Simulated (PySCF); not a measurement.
**Calculated NMR data**

Theory: coordinates at the GFN2-xTB level, GIAO PBE0/pcSseg-1 shieldings, in PySCF 2.14 (a single conformation, gas phase, averaged over atoms made equivalent by symmetry, fast rotation or ring inversion, relativity neglected).

References, each an isolated molecule treated in the same way: ¹H (σref 31.72), ¹³C (σref 186.93) against TMS. Splittings of carbon signals by F and P are missing where no couplings were computed. Where no couplings were computed, multiplicities follow the n + 1 count of equivalent neighbours, and m marks all less simple cases (inequivalent or close neighbours, rings, F or P nearby). Shifts are as computed. Against solution values, carbons near 30 ppm lie about +3 ppm off and those near 130 ppm about +5 ppm. Of 1211 compounds with measured shifts, 218 miss one by over three times the rms of a fit or turn the order of signals round; such compounds aren't used in these exercises. OH and NH positions are gas-phase values without hydrogen bonding to other molecules.

Compound 1 (C₅H₈N₂). ¹H NMR (500 MHz, computed): δ 6.66 (m, 1H), 6.41 (m, 1H), 6.15 (m, 1H), 5.90 (br s, 2H), 5.63 (m, 1H), 5.44 (m, 1H), 5.34 (m, 1H). ¹³C{¹H} NMR (computed): δ 148.4 (CH), 144.0 (C), 133.5 (CH), 129.1 (CH2), 117.7 (CH2). Structure: SMILES C(C(C=C)=NN)=C.

Compound 2 (C₆H₁₀F₂O). ¹H NMR (500 MHz, computed): δ 4.97 (m, 1H), 1.53 (s, 3H), 1.49 (m, 3H), 1.33 (s, 3H). ¹³C{¹H} NMR (computed): δ 176.3 (C), 94.6 (CH), 47.4 (C), 26.3 (CH3), 18.1 (CH3), 17.5 (CH3). Structure: `C([C@H](C)F)(C)(C)C(=O)F`.

Timing: of two timed runs behind this (PBE0/pcSseg-1 NMR shielding; inputs of 15 to 19 atoms), the shorter needed 20 s of wall time and the longer 37 s, on one thread of Intel Xeon Platinum 8488C (where recorded). Some hosts were shared, so the times are rough.
